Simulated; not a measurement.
`F[SiH2]C=S` + H₂O → `O[SiH2]C=S` + H–F at 298.15 K and 1 bar (formal hydrolysis of the Si–F bond).

Program: an electronic-structure code. Geometries: PBE0-D4/def2-TZVP. ΔE: electronic, gas phase. CBS: MP2 limit from def2 TZ/QZ plus the TZ coupled-cluster correction, frozen cores. This one scheme is used for every species. Each species was taken in one conformer, which may not be the lowest.

```tsv
species	CCSD(T)/CBS energy (Eh)	H − E (kJ/mol)	S (J/(mol·K))
`F[SiH2]C=S`	-826.53208	111.9	318.9
H₂O	-76.37941	66.4	188.7
`O[SiH2]C=S`	-802.50269	142.7	316.7
H–F	-100.39570	33.5	173.6
```

H − E and S are ideal-gas, rigid-rotor, harmonic terms from PBE0-D4/def2-TZVP, for one conformer and one mirror image of each species. 1 Eh = 2625.50 kJ/mol, R = 8.31446 J/(mol·K).

Task: By hand: ΔE, ΔH, ΔS and ΔG.

Result: ΔE = (-802.50269) + (-100.39570) − (-826.53208) − (-76.37941) = 0.01310 Eh = 34.4 kJ/mol. Δ(H − E) = 142.7 + 33.5 − 111.9 − 66.4 = -2.1, so ΔH = 32.3 kJ/mol. ΔS = 316.7 + 173.6 − 318.9 − 188.7 = -17.3 J/(mol·K). ΔG = 32.3 − 298.15 × (-17.3)/1000 = 37.5 kJ/mol.

Task: By hand: the equilibrium constant, and the temperature at which ΔG would vanish if ΔH and ΔS stayed fixed.

Result: log₁₀ K = −ΔG/(RT ln 10) = -6.6. ΔH and −TΔS have one sign here, so there is no such temperature.

ΔH outweighs TΔS. A doubt of 5 kJ/mol in ΔE shifts log₁₀ K by 0.9 here. Other conformers and mirror images would add mixing entropy, several J/(mol·K) or more a flexible species. These are equilibria of isolated gas molecules and say nothing of rates. Largest T1 diagnostic: 0.015 (customary marks: 0.02 for closed shells, 0.045 for open ones).

Wall-clock times of runs on species here (2 to 8 atoms): PBE0-D4/def2-TZVP relaxation (4 runs), 0.76 to 33 s each; PBE0-D4/def2-TZVP vibrational analysis (4 runs), 0.8 s to 2.2 min each. They ran on 2 threads of Arm Neoverse V1 (where recorded). Some hosts were shared with other jobs. The program was a development build.
